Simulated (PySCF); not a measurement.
Task: Write a Z-matrix for 4-(trifluoromethyl)phenol (`c1cc(ccc1C(F)(F)F)O`) as optimised with PBE0-D3(BJ)/def2-SVP.

Result: 
Z-matrix in Å and degrees, rows numbered from 1:
```
O 
C   1  1.3445
C   2  1.4009  1  117.57
C   3  1.3864  2  119.90  1   179.94
C   4  1.3984  3  120.59  2    -0.01
C   5  1.4993  4  119.88  3   177.81
F   6  1.3381  5  111.73  4    38.83
F   6  1.3412  5  111.89  4   -80.57
F   6  1.3370  5  111.91  4   159.53
C   5  1.3937  4  119.41  3    -0.15
C  10  1.3907  5  120.40  4     0.14
H   1  0.9633  2  109.61  3   179.96
H   3  1.0913  2  118.72  1     0.20
H   4  1.0920  3  119.73  2  -179.45
H  10  1.0914  5  119.80  4  -179.47
H  11  1.0942  2  119.91  1    -0.12
```

The C–C distances run from 1.386 Å (C3–C4, aromatic) to 1.499 Å (C5–C6, drawn single), a spread of 0.113 Å. Of the pairs four or more bonds apart, F9···H15 is among the closest relative to their van der Waals radii: 2.43 Å, 91 % of the sum of Bondi's values. The 6-membered ring C2–C3–C4–C5–C10–C11 has internal angles of 119.4° to 120.6° (sum 720°, against 720° for a flat polygon); it is planar, 0.00 Å rms from its mean plane, widest ring torsion 0°.

Method: PySCF 2.14.0, PBE0-D3(BJ)/def2-SVP geometry optimisation, gas phase.

Point group: C1 (no symmetry element, even within 0.4 Å). No PBE0-D3(BJ)/def2-SVP frequencies stand behind this structure, so it isn't proved a minimum. The numbers are those of one conformer (H–O1–C2–C3 180°).

Rough CPU time on one thread of a shared machine: about 2.7 min. This is the geometry optimisation.

Time and hardware: the PBE0-D3(BJ)/def2-SVP geometry optimisation behind this (16 atoms in its input) took 2.7 min on one thread (processor not recorded).
